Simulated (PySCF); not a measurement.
Compound: trans-Ti(py)2F4, C10H10F4N2Ti (singlet state).
Geometry (PBE0-D3(BJ)/def2-SVP, Å), atoms numbered from 1 in this order:
```xyz
27
C10H10F4N2Ti angstrom
Ti    -0.0149   -0.0133   -0.0005
N     -0.0102   -0.0241    2.2325
C      0.5437    0.9881    2.9107
C      0.5647    1.0192    4.3001
C     -0.0076   -0.0365    5.0045
C     -0.5812   -1.0859    4.2917
C     -0.5629   -1.0422    2.9026
H      0.9737    1.7805    2.2947
H      1.0255    1.8642    4.8145
H     -0.0067   -0.0413    6.0973
H     -1.0411   -1.9353    4.7993
H     -0.9943   -1.8290    2.2804
N     -0.0077    0.0088   -2.2311
C     -1.0232    0.5646   -2.9029
C     -1.0526    0.6049   -4.2918
C      0.0089    0.0515   -5.0026
C      1.0620   -0.5237   -4.2965
C      1.0160   -0.5262   -2.9075
H     -1.8189    0.9811   -2.2819
H     -1.9006    1.0661   -4.8008
H      0.0156    0.0686   -6.0952
H      1.9162   -0.9688   -4.8094
H      1.8047   -0.9609   -2.2900
F      1.5384   -0.8808   -0.2618
F     -1.5703    0.8530   -0.2546
F      0.8518    1.5397    0.2650
F     -0.8817   -1.5681    0.2537
```

Computed at PBE0/pcSseg-1 (pcSseg-2 on Ti) (PySCF, non-relativistic), with Q(14N) = 0.02044 b: N2, 14N (I = 1): χzz = -3.352 MHz, η = 0.202.

(1) Find the zero-field quadrupole resonance frequencies of 14N at N2.

Results:

(1) From ν± = (3/4)|χ|(1 ± η/3) and ν0 = |χ|η/2: ν+ 2.683 MHz, ν− 2.345 MHz, ν0 0.338 MHz (nitrogen bonded to 2 C and Ti).

In a crystal, neighbours and librations shift these lines. Geometry: PBE0-D3(BJ)/def2-SVP; no solvent, vibrations or thermal averaging. The small basis limits the accuracy of the gradients.

Time and hardware: the PBE0/pcSseg-1 Ti:pcSseg-2 NMR shielding run behind this (27 atoms in its input) took 3.2 min (wall time) on 2 threads of Intel Xeon Platinum 8488C, with a peak memory of 3.4 GiB. The host was shared with other jobs, which can slow a run.
